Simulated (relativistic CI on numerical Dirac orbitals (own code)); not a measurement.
# Line list: Electric-dipole lines, Cf LXXXII

These numbers are calculated, not measured: Dirac-Coulomb-Breit CI, KLI orbitals optimised for each configuration, model QED, unscaled Slater integrals (own radial code, finite nucleus).

Configurations in the expansion (outside the closed core [Ne]): 3s²3p⁵, 3s²3p⁴3d, 3s3p⁶, 3s3p⁵3d, 3s3p⁴3d², 3p⁶3d, 3s²3p³3d4p, 3s²3p⁴4s, 3s3p⁴3d4s, 3s²3p⁴4p, 3p⁶4s, 3s²3p⁴4d, 3s²3p³3d4s, 3s²3p²3d²4s, 3s3p³3d²4s, 3s²3p²3d4s², 3s²3p²3d4s4p, 3s²3p²3d4s4d. Double excitations out of closed p, d and f shells are left out; levels of such configurations are missing from the list, as are those of other unlisted configurations, and high levels can miss mixing partners.

```tsv
λ vac (Å)	Lower	Upper	A (s⁻¹)	log gf	S velocity/length
6.7151	3s3p⁵3d ²F°5/2 [35]	3s3p⁴3d² ²D3/2 [157]	7.04e+13	0.28	0.86
6.7340	3s3p⁵3d ²D°3/2 [36]	3s3p⁴3d² ²D3/2 [157]	4.94e+13	0.13	0.85
6.7709	3s²3p⁵ ²P°3/2 [1]	3s²3p⁴3d ²P1/2 [21]	8.90e+13	0.09	0.95
6.8226	3s3p⁵3d ²F°7/2 [31]	3s3p⁴3d² ²F7/2 [151]	4.35e+13	0.39	0.89
6.8229	3s3p⁵3d ²F°5/2 [35]	3s3p⁴3d² ²F5/2 [154]	4.82e+13	0.30	0.90
6.8390	3s²3p⁵ ²P°3/2 [1]	3s²3p⁴3d ²P3/2 [20]	3.78e+13	0.03	0.90
6.8413	3s3p⁵3d ⁴D°5/2 [30]	3s3p⁴3d² ⁴D3/2 [149]	4.10e+13	0.06	0.90
6.8522	3s3p⁵3d ⁴F°9/2 [37]	3s3p⁴3d² ⁴G11/2 [180]	2.42e+13	0.31	0.97
6.8614	3s²3p⁵ ²P°3/2 [1]	3s²3p⁴3d ²D5/2 [19]	3.61e+13	0.18	0.95
6.8621	3s²3p⁴3d ²F7/2 [7]	3s3p⁵3d ²D°5/2 [47]	1.53e+13	-0.19	0.99
6.8679	3s3p⁵3d ⁴F°9/2 [37]	3s3p⁴3d² ⁴F9/2 [179]	3.29e+13	0.37	0.89
6.8688	3s3p⁵3d ⁴F°9/2 [37]	3s3p⁴3d² ⁴D7/2 [178]	2.76e+13	0.19	0.91
6.8734	3s3p⁵3d ⁴D°7/2 [39]	3s3p⁴3d² ²G9/2 [190]	2.50e+13	0.25	0.96
6.8951	3s²3p⁵ ²P°1/2 [13]	3s²3p⁴3d ²D3/2 [128]	2.76e+13	-0.10	0.94
6.9143	3s²3p⁴3d ²D3/2 [2]	3s3p⁵3d ²P°1/2 [34]	3.34e+13	-0.32	1.02
6.9157	3s²3p⁴3d ²F7/2 [7]	3s3p⁵3d ²F°7/2 [46]	1.18e+13	-0.17	1.05
6.9248	3s²3p⁴3d ⁴F9/2 [8]	3s3p⁵3d ²F°7/2 [46]	3.90e+13	0.35	0.99
6.9271	3s²3p⁴3d ⁴D5/2 [3]	3s3p⁵3d ²D°3/2 [36]	3.30e+13	-0.02	1.01
6.9547	3s²3p⁴3d ²F7/2 [5]	3s3p⁵3d ²F°5/2 [35]	4.64e+13	0.31	0.99
6.9580	3s²3p⁴3d ⁴P1/2 [4]	3s3p⁵3d ²P°1/2 [34]	2.89e+13	-0.38	1.04
7.0177	3s²3p⁴3d ²D5/2 [12]	3s3p⁵3d ²P°3/2 [51]	4.45e+13	0.12	1.02
7.0401	3s²3p⁴3d ²D5/2 [10]	3s3p⁵3d ²D°5/2 [47]	3.88e+13	0.24	1.07
7.0458	3s²3p⁴3d ²G7/2 [18]	3s3p⁵3d ²F°5/2 [131]	4.21e+13	0.27	0.99
7.0481	3s²3p⁴3d ²G9/2 [24]	3s3p⁵3d ²F°7/2 [137]	4.00e+13	0.38	0.98
7.0560	3s²3p⁴3d ²D5/2 [19]	3s3p⁵3d ²P°3/2 [133]	4.52e+13	0.13	1.01
7.0596	3s²3p⁴3d ²D3/2 [6]	3s3p⁵3d ²D°3/2 [36]	2.89e+13	-0.06	1.07
7.0791	3s²3p⁴3d ²F7/2 [7]	3s3p⁵3d ⁴D°7/2 [39]	1.27e+13	-0.12	1.04
7.0797	3s²3p⁴3d ²P1/2 [9]	3s3p⁵3d ²D°3/2 [41]	2.19e+13	-0.18	1.04
7.0805	3s²3p⁴3d ²D3/2 [6]	3s3p⁵3d ²F°5/2 [35]	1.65e+13	-0.13	1.09
7.0823	3s²3p⁴3d ⁴D7/2 [22]	3s3p⁵3d ⁴P°5/2 [134]	3.54e+13	0.20	1.01
7.0886	3s²3p⁴3d ⁴F9/2 [8]	3s3p⁵3d ⁴D°7/2 [39]	8.52e+12	-0.29	0.98
7.1021	3s²3p⁴3d ²F7/2 [7]	3s3p⁵3d ²D°5/2 [38]	2.49e+13	0.05	1.02
7.1033	3s²3p⁴3d ²D3/2 [2]	3s3p⁵3d ⁴D°5/2 [30]	7.96e+12	-0.44	1.08
7.1194	3s²3p⁴3d ⁴F3/2 [16]	3s3p⁵3d ⁴F°3/2 [130]	2.28e+13	-0.16	1.06
7.1373	3s²3p⁴3d ²D3/2 [2]	3s3p⁵3d ⁴P°3/2 [29]	1.11e+13	-0.47	1.03
7.1444	3s²3p⁴3d ⁴D5/2 [3]	3s3p⁵3d ⁴D°5/2 [30]	2.07e+13	-0.02	1.04
7.1520	3s²3p⁴3d ²F7/2 [5]	3s3p⁵3d ²F°7/2 [31]	2.50e+13	0.19	1.06
7.1677	3s²3p⁴3d ²D5/2 [12]	3s3p⁵3d ²F°7/2 [46]	1.35e+13	-0.08	1.10
7.1787	3s²3p⁴3d ⁴D5/2 [3]	3s3p⁵3d ⁴P°3/2 [29]	1.03e+13	-0.50	1.03
7.1966	3s²3p⁴3d ²F7/2 [7]	3s3p⁵3d ⁴F°9/2 [37]	5.42e+12	-0.38	1.07
7.2043	3s²3p⁴3d ²D3/2 [2]	3s3p⁵3d ⁴P°1/2 [26]	1.78e+13	-0.56	1.06
7.2064	3s²3p⁴3d ⁴F9/2 [8]	3s3p⁵3d ⁴F°9/2 [37]	2.34e+13	0.26	1.07
17.921	3s²3p⁵ ²P°1/2 [13]	3s²3p⁴3d ²D3/2 [32]	3.57e+12	-0.16	0.84
17.962	3s²3p⁵ ²P°3/2 [1]	3s²3p⁴3d ²D5/2 [12]	3.26e+12	-0.02	0.88
18.133	3s²3p⁵ ²P°3/2 [1]	3s²3p⁴3d ²P3/2 [11]	2.45e+12	-0.32	0.75
```

Terms are leading LS components. Brackets give the number of a level in order of energy, since labels repeat. The list gives strong lines, with weight on those to low levels, among the lowest 200 of 2246 levels, so that lines to higher ones, which can be the strongest, are missing. Levels whose partners in the same complex of configurations lie outside the list can be far off, and so can their lines. Rates are taken at the computed energies, electric ones in the length gauge. A velocity-to-length ratio far from 1 marks an uncertain rate.

At this charge energies of transitions that change n are usually good to better than 1 %, and those within a shell (Δn = 0) to a few per cent.

LS names give the leading component of a level, which can be under half, so a name can repeat, a term be missing and a line seem to break the LS rules.

Timing: the calculation behind this took 0.86 s (wall time) on one thread of Intel Xeon 6975P-C (Granite Rapids). The host was shared with other jobs, which can slow a run.
